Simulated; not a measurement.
C2H28Sn13, a nanocrystal cut from the lattice of tin (2 of the caps CH3). Total charge 0; singlet. Geometry PBE-D4/def2-SVP, basis def2-SVP.

Cartesian coordinates in Å:
```
Sn -4.996 2.447 -1.569
Sn 1.589 -0.827 4.263
Sn -1.600 0.942 1.351
Sn 1.333 0.461 -2.235
Sn -2.033 1.905 -5.187
Sn 4.601 -1.314 0.718
Sn -3.884 0.283 -0.157
Sn -3.224 3.685 -3.366
Sn -0.657 -1.368 2.656
Sn 3.761 0.289 2.871
Sn -0.729 -0.287 -3.998
Sn 2.570 -1.829 -1.163
Sn 0.358 2.187 -0.239
C 5.365 -3.206 1.506
C -2.280 -2.235 3.839
H -6.394 1.907 -2.448
H -5.550 3.628 -0.422
H 2.121 -2.299 5.025
H 1.113 0.242 5.548
H -2.105 2.091 2.561
H 2.524 1.336 -3.159
H -3.257 1.327 -6.277
H -0.878 2.777 -6.149
H 6.193 -3.001 2.211
H 4.554 -3.742 2.035
H 5.737 -3.831 0.671
H 5.904 -0.507 -0.110
H -5.090 -0.375 0.911
H -3.476 -0.978 -1.278
H -4.092 4.898 -4.260
H -1.984 4.501 -2.471
H -3.142 -2.442 3.176
H -1.933 -3.179 4.301
H -2.585 -1.525 4.630
H -0.206 -2.521 1.433
H 3.326 1.876 2.321
H 5.089 0.483 3.978
H -1.891 -1.239 -3.130
H -0.077 -1.302 -5.250
H 1.340 -2.817 -0.438
H 3.232 -2.753 -2.481
H -0.317 3.603 -0.987
H 1.671 2.710 0.770
```

```tsv
run	HOMO (eV)	LUMO (eV)
A	-6.07	-2.33
B	-5.62	-2.43
C	-8.83	0.11
D	-6.38	-2.09
E	-6.69	-1.77
F	-5.84	-2.48
```

In the def2 sets Sn takes a core potential; there is no spin–orbit coupling. LC-ωPBE has ω = 0.4 bohr⁻¹. Single mean-field runs in def2-SVP are fitted with def2-universal-jkfit.

Question: The runs used BLYP, LC-ωPBE, PBE, PBE0, r2SCAN, r2SCANh. Estimate which is which.

Answer: A r2SCAN (0 % exact exchange); B BLYP (0 % exact exchange); C LC-ωPBE (range-separated); D r2SCANh (10 % exact exchange); E PBE0 (25 % exact exchange); F PBE (0 % exact exchange). Exact exchange lowers occupied and raises empty levels; among semilocal functionals meta-GGAs tend to open the gap a little, and such runs are hard to tell apart. The gap grows from 3.20 eV (BLYP) to 8.94 eV (LC-ωPBE).

Cost: 6 timed runs behind this (inputs of 43 atoms) took 4 to 6.5 s of wall time each (median 5 s), on one NVIDIA H100 GPU, with 2 threads of AMD EPYC 7R13. Among them: PBE-D4/def2-SVP single point, 4.1 s; LC-wPBE/def2-SVP single point, 5 s. Launch command: `dft run in.yaml --threads 2 --pin off --events-out ev --progress --plain --max-ram 22528MiB --backend cuda --devices 0, --max-vram 18GiB`. Each time covers all that its run computed. The hosts and some GPUs were shared, and the program was a development build.
